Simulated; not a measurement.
Cm LX, 37 electrons, occupied as [Kr] 4d1.

Method: Dirac Kohn-Sham, PBE, spin-unpolarised, spherical densities, finite nucleus; open shells fill j = l - 1/2 first; Fermi nuclear charge, rms radius 5.8153 fm; computed with a radial shooting solver on a logarithmic mesh with Libxc functionals.

Energy parts (Ry):
part                        energy
total                  -57071.3337
kinetic                 72853.4592
electron-nucleus      -139287.3973
Hartree                 10120.0146
exchange-correlation     -757.4102

Orbitals (lengths in bohr, moments of r in powers of bohr; <r^-3> diverges for s and p1/2; r(90%) holds 90 % of the orbital's charge):
[
 {"orbital": "1s1/2", "occ.": "2", "eigenvalue (Ry)": "-9685.653", "r(90%)": "0.0238", "<r^2>": "0.0002319", "<r^-3>": "-", "<r^4>": "1.561e-07"},
 {"orbital": "2s1/2", "occ.": "2", "eigenvalue (Ry)": "-2041.665", "r(90%)": "0.0839", "<r^2>": "0.003383", "<r^-3>": "-", "<r^4>": "0.00002058"},
 {"orbital": "2p1/2", "occ.": "2", "eigenvalue (Ry)": "-1982.978", "r(90%)": "0.0724", "<r^2>": "0.002304", "<r^-3>": "-", "<r^4>": "0.00001158"},
 {"orbital": "2p3/2", "occ.": "4", "eigenvalue (Ry)": "-1634.108", "r(90%)": "0.0866", "<r^2>": "0.003457", "<r^-3>": "41390", "<r^4>": "0.00002348"},
 {"orbital": "3s1/2", "occ.": "2", "eigenvalue (Ry)": "-699.1383", "r(90%)": "0.201", "<r^2>": "0.02138", "<r^-3>": "-", "<r^4>": "0.0006901"},
 {"orbital": "3p1/2", "occ.": "2", "eigenvalue (Ry)": "-672.7895", "r(90%)": "0.193", "<r^2>": "0.01905", "<r^-3>": "-", "<r^4>": "0.0005755"},
 {"orbital": "3p3/2", "occ.": "4", "eigenvalue (Ry)": "-588.8293", "r(90%)": "0.218", "<r^2>": "0.02464", "<r^-3>": "10880", "<r^4>": "0.0009386"},
 {"orbital": "3d3/2", "occ.": "4", "eigenvalue (Ry)": "-548.3134", "r(90%)": "0.194", "<r^2>": "0.01826", "<r^-3>": "1945", "<r^4>": "0.0005750"},
 {"orbital": "3d5/2", "occ.": "6", "eigenvalue (Ry)": "-531.4900", "r(90%)": "0.200", "<r^2>": "0.01971", "<r^-3>": "1461", "<r^4>": "0.0006588"},
 {"orbital": "4s1/2", "occ.": "2", "eigenvalue (Ry)": "-331.6675", "r(90%)": "0.388", "<r^2>": "0.08436", "<r^-3>": "-", "<r^4>": "0.009914"},
 {"orbital": "4p1/2", "occ.": "2", "eigenvalue (Ry)": "-319.8322", "r(90%)": "0.385", "<r^2>": "0.08176", "<r^-3>": "-", "<r^4>": "0.009485"},
 {"orbital": "4p3/2", "occ.": "4", "eigenvalue (Ry)": "-291.5084", "r(90%)": "0.420", "<r^2>": "0.09841", "<r^-3>": "3829", "<r^4>": "0.01360"},
 {"orbital": "4d3/2", "occ.": "1", "eigenvalue (Ry)": "-273.6893", "r(90%)": "0.409", "<r^2>": "0.09037", "<r^-3>": "687.2", "<r^4>": "0.01191"},
 {"orbital": "4d5/2", "occ.": "0", "eigenvalue (Ry)": "-267.9541", "r(90%)": "0.418", "<r^2>": "0.09478", "<r^-3>": "508.0", "<r^4>": "0.01305"}
]

The highest occupied level is 4d3/2 at -3723.7 eV. For comparison, the ionisation energy in NIST's Atomic Spectra Database is 3758 eV (theoretical). In exact Kohn-Sham theory the highest level is minus the ionisation energy, but local and semilocal functionals leave it too shallow, through self-interaction and a potential that decays too fast; potentials with the right tail come closer. The density falls to 0.001 e/bohr^3 at r = 0.77 bohr. Summed over all electrons, <r^2> = 1.213 bohr^2, which gives a Langevin (diamagnetic) susceptibility term of -0.96 x 10^-6 cm^3/mol. The electron density at the nucleus is 8.676e+06 e/bohr^3.

Beside tabulated values, note that spin-unpolarised runs miss the spin-polarisation part of the exchange energy of open shells.

The run behind this needed 0.08 s of wall time on one thread (processor not recorded).
